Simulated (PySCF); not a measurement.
PySCF input for Al(H)3(OMe2) (C2H9AlO), SMILES O(C)C.[AlH3] (of its parts, which are bonded in the computed structure), neutral, multiplicity 1, TDA-LC-ωPBE/def2-SVPD. Geometry: PBE0-D3(BJ)/def2-SVP.

```python
import numpy as np
from pyscf import gto, scf, dft, tdscf

mol = gto.M(
    atom='''
    Al   -1.54504530    0.02661035    0.00000000
    H    -1.87565123   -0.71176566    1.38429175
    H    -1.87565123   -0.71176566   -1.38429174
    H    -1.60959135    1.63353365    0.00000001
    C     1.15951547    0.04863943   -1.19285822
    O     0.44146108   -0.22605077    0.00000000
    C     1.15951547    0.04863943    1.19285822
    H     1.40087371    1.12220481   -1.26029695
    H     0.51412657   -0.24084467   -2.03114122
    H     2.08530391   -0.54696210   -1.21132962
    H     2.08530391   -0.54696210    1.21132961
    H     1.40087372    1.12220482    1.26029695
    H     0.51412658   -0.24084468    2.03114123
    ''',
    basis='def2-SVPD',
    charge=0,
    spin=0,
    symmetry=True,
    max_memory=1600,
    verbose=4,
)
mf = dft.RKS(mol, xc='lc_wpbe').density_fit(auxbasis='def2-universal-jkfit')
mf.grids.level = 3
mf.conv_tol = 1e-9
mf.max_cycle = 100
mf.kernel()
mf.grids = dft.Grids(mol).set(level=1).build(with_non0tab=True)  # coarser grid for the response kernel
td = tdscf.TDA(mf)
td.singlet = True
td.nstates = 10
td.conv_tol = 1e-4
td.positive_eig_threshold = 1e-6
td.kernel(x0=td.get_init_guess(mf, 15))
td.analyze()
tt = tdscf.TDA(mf)
tt.singlet = False
tt.nstates = 4
tt.conv_tol = 1e-4
tt.positive_eig_threshold = 1e-6
tt.kernel(x0=tt.get_init_guess(mf, 9))
tt.analyze(verbose=3)
```

Output:

```
PySCF version 2.14.0

[INPUT] verbose = 4
[INPUT] num. atoms = 13
[INPUT] num. electrons = 42
[INPUT] charge = 0
[INPUT] spin (= nelec alpha-beta = 2S) = 0
[INPUT] symmetry True subgroup None
[INPUT] Mole.unit = angstrom
[INPUT] Symbol           X                Y                Z      unit          X                Y                Z       unit  Magmom
[INPUT]  1 Al    -1.545045300000   0.026610350000   0.000000000000 AA   -2.919712467046   0.050286273579   0.000000000000 Bohr   0.0
[INPUT]  2 H     -1.875651230000  -0.711765660000   1.384291750000 AA   -3.544467129904  -1.345042162270   2.615932283995 Bohr   0.0
[INPUT]  3 H     -1.875651230000  -0.711765660000  -1.384291740000 AA   -3.544467129904  -1.345042162270  -2.615932265098 Bohr   0.0
[INPUT]  4 H     -1.609591350000   1.633533650000   0.000000010000 AA   -3.041686823969   3.086931213761   0.000000018897 Bohr   0.0
[INPUT]  5 C      1.159515470000   0.048639430000  -1.192858220000 AA    2.191166675496   0.091915201555  -2.254175341236 Bohr   0.0
[INPUT]  6 O      0.441461080000  -0.226050770000   0.000000000000 AA    0.834240535855  -0.427174045547   0.000000000000 Bohr   0.0
[INPUT]  7 C      1.159515470000   0.048639430000   1.192858220000 AA    2.191166675496   0.091915201555   2.254175341236 Bohr   0.0
[INPUT]  8 H      1.400873710000   1.122204810000  -1.260296950000 AA    2.647267647003   2.120659746570  -2.381616071125 Bohr   0.0
[INPUT]  9 H      0.514126570000  -0.240844670000  -2.031141220000 AA    0.971558410662  -0.455130464861  -3.838300626115 Bohr   0.0
[INPUT] 10 H      2.085303910000  -0.546962100000  -1.211329620000 AA    3.940653276385  -1.033608569517  -2.289081228373 Bohr   0.0
[INPUT] 11 H      2.085303910000  -0.546962100000   1.211329610000 AA    3.940653276385  -1.033608569517   2.289081209476 Bohr   0.0
[INPUT] 12 H      1.400873720000   1.122204820000   1.260296950000 AA    2.647267665901   2.120659765467   2.381616071125 Bohr   0.0
[INPUT] 13 H      0.514126580000  -0.240844680000   2.031141230000 AA    0.971558429559  -0.455130483759   3.838300645012 Bohr   0.0

nuclear repulsion = 177.177320701896
point group symmetry = Cs
symmetry origin: [-1.34980416e-09 -1.79973919e-09  8.99869597e-10]
symmetry axis x: [ 1.00000000e+00 -6.41685531e-10 -4.87112510e-10]
symmetry axis y: [-6.41685531e-10 -1.00000000e+00  1.63763071e-10]
symmetry axis z: [4.87112510e-10 1.63763306e-10 1.00000000e+00]
num. orbitals of irrep A' = 91
num. orbitals of irrep A" = 68
number of shells = 71
number of NR pGTOs = 225
number of NR cGTOs = 159
basis = def2-SVPD
ecp = {}


[settings echo left out]
init E= -398.9419664427
HOMO (A') = -0.339668777469881  LUMO (A') = 0.00634118058190714  gap/eV = 9.41541
cycle= 1 E= -398.857438077644  delta_E= 0.0845  |g|= 0.434  |ddm|=    4
HOMO (A') = -0.355866374405545  LUMO (A') = 0.0566474373425923  gap/eV = 11.22507
cycle= 2 E= -398.880159918933  delta_E= -0.0227  |g|= 0.377  |ddm|= 0.735
HOMO (A') = -0.368665579431861  LUMO (A') = 0.061513468328326  gap/eV = 11.70577
cycle= 3 E= -398.904640073323  delta_E= -0.0245  |g|= 0.0621  |ddm|= 0.344
HOMO (A') = -0.372339632906274  LUMO (A') = 0.0634374368159434  gap/eV = 11.85810
cycle= 4 E= -398.905461913614  delta_E= -0.000822  |g|= 0.0207  |ddm|= 0.0893
HOMO (A') = -0.373417381119265  LUMO (A') = 0.0632173301573573  gap/eV = 11.88144
cycle= 5 E= -398.905574105936  delta_E= -0.000112  |g|= 0.00274  |ddm|= 0.0329
HOMO (A') = -0.373181015594179  LUMO (A') = 0.0632793045676858  gap/eV = 11.87669
cycle= 6 E= -398.905576973976  delta_E= -2.87e-06  |g|= 0.000441  |ddm|= 0.00708
HOMO (A') = -0.373119975639829  LUMO (A') = 0.0632704320385447  gap/eV = 11.87479
cycle= 7 E= -398.905577066306  delta_E= -9.23e-08  |g|= 8.36e-05  |ddm|= 0.00155
HOMO (A') = -0.373123278656967  LUMO (A') = 0.0632712507686359  gap/eV = 11.87490
cycle= 8 E= -398.905577070555  delta_E= -4.25e-09  |g|= 1.91e-05  |ddm|= 0.000343
HOMO (A') = -0.373126509641322  LUMO (A') = 0.0632709976691541  gap/eV = 11.87498
cycle= 9 E= -398.905577070795  delta_E= -2.39e-10  |g|= 3.77e-06  |ddm|= 9.65e-05
HOMO (A') = -0.37312603395354  LUMO (A') = 0.063270964450767  gap/eV = 11.87497
Extra cycle  E= -398.905577070808  delta_E= -1.31e-11  |g|= 1.51e-06  |ddm|= 1.67e-05
converged SCF energy = -398.905577070808
tot grids = 44144
Overwritten attributes  positive_eig_threshold  of <class 'pyscf.tdscf.rks.TDA'>


******** <class 'pyscf.tdscf.rks.TDA'> for <class 'pyscf.df.df_jk.DFSymAdaptedRKS'> ********
nstates = 10 singlet
deg_eia_thresh = 1.000e-03
wfnsym = None
conv_tol = 0.0001
eigh lindep = 1e-12
eigh level_shift = 0
eigh max_cycle = 100


Excitation energies (eV)
[6.93323067 7.10621147 7.98088028 8.02158495 8.13038996 8.80674128
 8.98546085 9.03162268 9.15872657 9.29917702]

** Singlet excitation energies and oscillator strengths **
Excited State   1:   A'      6.93323 eV    178.83 nm  f=0.0110
      21 -> 22       -0.18626
      21 -> 23       -0.57525
      21 -> 25       -0.29136
      21 -> 38        0.11391
Excited State   2:   A"      7.10621 eV    174.47 nm  f=0.0126
      20 -> 22        0.17600
      20 -> 23        0.57111
      20 -> 25        0.31045
      20 -> 38       -0.10573
Excited State   3:   A'      7.98088 eV    155.35 nm  f=0.1839
      21 -> 22       -0.60951
      21 -> 23        0.25813
      21 -> 25       -0.11966
      21 -> 39        0.10532
Excited State   4:   A"      8.02158 eV    154.56 nm  f=0.0084
      20 -> 25       -0.12326
      20 -> 26        0.27570
      20 -> 28       -0.28092
      20 -> 29       -0.13863
      20 -> 43        0.10456
      21 -> 24       -0.19636
      21 -> 27        0.47511
Excited State   5:   A"      8.13039 eV    152.49 nm  f=0.1678
      20 -> 22       -0.59919
      20 -> 23        0.26506
      20 -> 25       -0.12975
      20 -> 36        0.10244
Excited State   6:   A'      8.80674 eV    140.78 nm  f=0.0502
      19 -> 22        0.28847
      19 -> 23        0.35538
      19 -> 25        0.10948
      19 -> 26       -0.17931
      19 -> 28       -0.10636
      19 -> 29       -0.17098
      21 -> 26        0.35140
Excited State   7:   A'      8.98546 eV    137.98 nm  f=0.1614
      19 -> 22       -0.22009
      19 -> 23       -0.18681
      19 -> 26        0.10381
      21 -> 25       -0.25223
      21 -> 26        0.37682
      21 -> 28       -0.36758
Excited State   8:   A"      9.03162 eV    137.28 nm  f=0.3905
      20 -> 25       -0.14479
      20 -> 26        0.32566
      20 -> 28       -0.34705
      20 -> 29       -0.13548
      21 -> 24        0.18654
      21 -> 27       -0.39772
Excited State   9:   A'      9.15873 eV    135.37 nm  f=0.1081
      20 -> 24        0.22851
      20 -> 27       -0.61120
      21 -> 28       -0.15649
Excited State  10:   A'      9.29918 eV    133.33 nm  f=0.0103
      19 -> 22       -0.11447
      19 -> 23        0.10582
      19 -> 25        0.16581
      20 -> 27       -0.11550
      21 -> 22        0.16423
      21 -> 23        0.17973
      21 -> 25       -0.45394
      21 -> 28        0.30839
      21 -> 30        0.12135

** Transition electric dipole moments (AU) **
state          X           Y           Z        Dip. S.      Osc.
  1         0.0451      0.2502     -0.0000      0.0646      0.0110
  2         0.0000      0.0000     -0.2694      0.0726      0.0126
  3         0.1292      0.9611      0.0000      0.9403      0.1839
  4         0.0000      0.0000      0.2062      0.0425      0.0084
  5        -0.0000     -0.0000      0.9177      0.8423      0.1678
  6         0.0737      0.4768      0.0000      0.2327      0.0502
  7         0.0705      0.8532      0.0000      0.7330      0.1614
  8        -0.0000     -0.0000     -1.3285      1.7649      0.3905
  9        -0.1844     -0.6691      0.0000      0.4817      0.1081
 10        -0.1517     -0.1487      0.0000      0.0451      0.0103

** Transition velocity dipole moments (imaginary part, AU) **
state          X           Y           Z        Dip. S.      Osc.
  1         0.0069      0.0092      0.0000      0.0001      0.0003
  2         0.0000      0.0000     -0.0196      0.0004      0.0010
  3         0.0324      0.2740      0.0000      0.0761      0.1730
  4         0.0000      0.0000      0.0510      0.0026      0.0059
  5         0.0000      0.0000      0.2592      0.0672      0.1499
  6         0.0293      0.0683      0.0000      0.0055      0.0114
  7         0.0095      0.2097     -0.0000      0.0441      0.0890
  8        -0.0000     -0.0000     -0.3115      0.0970      0.1949
  9        -0.0638     -0.1637      0.0000      0.0309      0.0612
 10        -0.0256     -0.0565      0.0000      0.0038      0.0075

** Transition magnetic dipole moments (imaginary part, AU) **
state          X           Y           Z
  1         0.0000      0.0000      1.5731
  2        -0.0015      1.9840      0.0000
  3        -0.0000     -0.0000      0.7980
  4        -1.9088      0.0314      0.0000
  5         0.1187     -1.0224     -0.0000
  6         0.0000      0.0000     -0.3872
  7         0.0000     -0.0000      1.8486
  8        -0.0670      2.1112     -0.0000
  9        -0.0000     -0.0000     -1.0731
 10         0.0000     -0.0000     -0.1028


******** <class 'pyscf.tdscf.rks.TDA'> for <class 'pyscf.df.df_jk.DFSymAdaptedRKS'> ********
nstates = 4 triplet
deg_eia_thresh = 1.000e-03
wfnsym = None
conv_tol = 0.0001
eigh lindep = 1e-12
eigh level_shift = 0
eigh max_cycle = 100


Excitation energies (eV)
[6.27011874 6.41090134 7.38037853 7.50923008]

** Triplet excitation energies and oscillator strengths **
Excited State   1:   A'      6.27012 eV    197.74 nm  f=0.0000
Excited State   2:   A"      6.41090 eV    193.40 nm  f=0.0000
Excited State   3:   A"      7.38038 eV    167.99 nm  f=0.0000
Excited State   4:   A'      7.50923 eV    165.11 nm  f=0.0000
```

The calculation finished and met its thresholds.

Cost: around 2.5 core-minutes (rough).
